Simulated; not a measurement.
## Which method gave which barrier?

Saddle point of CH$_{4}$BBrFN, singlet (CH₄BBrFN ([CH3][NH][B]([F])[Br]) → CH₃BFN ([CH3][N][B][F]) + HBr; bonds formed: Br2–H5; bonds broken: B1–Br2, N3–H5), PBE0-D4/def2-TZVP structure:

```xyz
9
angstrom
B -0.5723 -1.3024 0.1151
Br 1.8551 -1.7455 -1.4378
N -0.0903 -0.1179 0.0328
C -0.2313 1.2696 0.3672
H 0.9268 -0.5662 -0.6655
F -1.1064 -2.4515 0.2352
H 0.6372 1.6020 0.9386
H -1.1295 1.4458 0.9595
H -0.2893 1.8660 -0.5450
```

Computed with an electronic-structure code (basis: def2-TZVPP, with def2-QZVPP for the basis limit); correlated methods freeze the cores. Filled d shells of the heavier atoms are correlated. The def2 sets are not built for correlating such inner shells, so the correlated values are less sure here. Extrapolation: Hartree–Fock as exp(−7.88 √X), correlation as X^−2.97. Four methods, as single points on the PBE0-D4 structures, gave these electronic barriers from the start structure: 267.0, 289.2, 302.4, 323.1 kJ/mol.

(1) The methods were, in alphabetical order, CCSD(T), HF, PBE-D4, PBE0-D4. Which gave which? (Judge from chemistry; the calculation decides.)

T1 diagnostic: at most 0.012.

## Answers

(1) By the calculation: PBE-D4 267.0; PBE0-D4 289.2; CCSD(T) 302.4; HF 323.1 kJ/mol. For comparison, CCSD(T) at an estimated basis limit (MP2 extrapolated from triple and quadruple zeta, plus CCSD(T) − MP2 in triple zeta) gives 298.7 kJ/mol.

Labels in which every atom is bracketed show which atoms are joined, not bond orders.

For scale, one of the runs: CCSD(T)/def2-TZVPP, 228 basis functions, launched by `dft run in.yaml --threads 8 --pin off --events-out ev --progress --plain --max-ram 19148MiB`. Hardware: 8 CPU threads of an Intel Xeon Platinum 8488C, shared host. Wall time 47 s; peak host memory 4.3 GiB.
